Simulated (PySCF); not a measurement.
Stepwise substitution at one centre (In Br-N(CH3)2). Gas-phase values, no solvent. One relaxed conformer stands for each flexible species; it need not be the lowest. Strings in code marks are SMILES.

All values below come from PBE-D3(BJ)/def2-TZVP // B3LYP-D3(BJ)/def2-SVP in PySCF. Excitations are Tamm–Dancoff values on a coarser integration grid. The basis has no diffuse functions, so Rydberg states are missing or too high.

```tsv
species	HOMO–LUMO gap (eV)	T1 excitation (TDA) (eV)	LUMO (eV)
0 of 3 Br replaced by N(CH3)2	3.36	3.23	-4.08
1 of 3 Br replaced by N(CH3)2 (`C[N](C)[In]([Br])[Br]` (C–N–In–Br torsion 180°))	2.15	?	-3.23
2 of 3 Br replaced by N(CH3)2 (`C[N](C)[In]([Br])[N](C)C` (C–N–In–Br torsion 174°, Br–In–N–C torsion -11°))	?	2.19	?
3 of 3 Br replaced by N(CH3)2 (`C[N](C)[In]([N](C)C)[N](C)C`)	2.65	2.47	-1.76
```

Task: Some entries are withheld; supply them.

Result: 
- 1 of 3 Br replaced by N(CH3)2 (`C[N](C)[In]([Br])[Br]` (C–N–In–Br torsion 180°)), T1 excitation (TDA) (eV): 1.99
- 2 of 3 Br replaced by N(CH3)2 (`C[N](C)[In]([Br])[N](C)C` (C–N–In–Br torsion 174°, Br–In–N–C torsion -11°)), HOMO–LUMO gap (eV): 2.37
- 2 of 3 Br replaced by N(CH3)2 (`C[N](C)[In]([Br])[N](C)C` (C–N–In–Br torsion 174°, Br–In–N–C torsion -11°)), LUMO (eV): -2.41
